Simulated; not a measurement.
All-electron atom: Ga3+ in [Ar] 3d10. Method: Dirac Kohn-Sham, PW91, spin-unpolarised, spherical densities, point nucleus; computed with a radial shooting solver on a logarithmic mesh with Libxc functionals.

Spin-orbit splittings of the eigenvalues, e(l+1/2) - e(l-1/2), with zeta = 2 splitting/(2l+1) and mean radii in bohr:

| shell | occ. | splitting (eV) | zeta (eV) | <r> j=l-1/2 | <r> j=l+1/2 |
|---|---|---|---|---|---|
| 2p | 6 | 27.68 | 18.45 | 0.1883 | 0.1918 |
| 3p | 6 | 3.629 | 2.419 | 0.6714 | 0.6821 |
| 3d | 10 | 0.4717 | 0.1887 | 0.7840 | 0.7893 |

Run time: the calculation behind this took 0.14 s on one thread (processor not recorded).
